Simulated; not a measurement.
All-electron atom: Re4+ in [Xe] 4f14 5d2 5f1 (not the ground configuration). Method: scalar-relativistic Kohn-Sham, SCAN, spin-unpolarised, spherical densities, finite nucleus; meta-GGA in the generalised Kohn-Sham scheme; Fermi nuclear charge, rms radius 5.3698 fm; computed with a radial shooting solver on a logarithmic mesh with Libxc functionals.

Radial electron density D(r) = 4 pi r^2 rho(r):

r (bohr),D(r) (e/bohr)
0.003613,47.32
0.004207,55.79
0.004897,64.83
0.005701,74.09
0.006637,83.06
0.007788,91.48
0.009067,97.78
0.01056,101.8
0.01229,103.0
0.01431,101.4
0.01665,97.90
0.01939,93.84
0.02275,91.27
0.02649,92.74
0.03083,99.40
0.0359,110.9
0.04179,124.3
0.04865,135.2
0.05709,138.6
0.06646,132.3
0.07737,119.9
0.09007,109.1
0.1049,107.0
0.1221,114.9
0.1433,125.5
0.1668,125.4
0.1942,109.7
0.226,85.90
0.2631,68.71
0.3063,66.68
0.3595,74.95
0.4185,78.85
0.4872,70.70
0.5672,53.95
0.6603,37.37
0.7686,26.26
0.8948,20.04
1.05,15.70
1.222,11.74
1.423,7.744
1.657,4.473
1.929,2.318
2.245,1.176
2.635,0.6513
3.068,0.4392
3.571,0.3124
4.157,0.2020
4.84,0.1069
5.634,0.04324
6.612,0.01173
7.697,0.002309
8.961,0.0002952

D(r) has 4 maxima, at r = 0.0122, 0.0557, 0.155, 0.409 bohr, and minima at 0.0235, 0.0999, 0.290 bohr, inside which lie 1.91, 11.04, 29.94 electrons.

The calculation behind this took 0.13 s on one thread (processor not recorded).
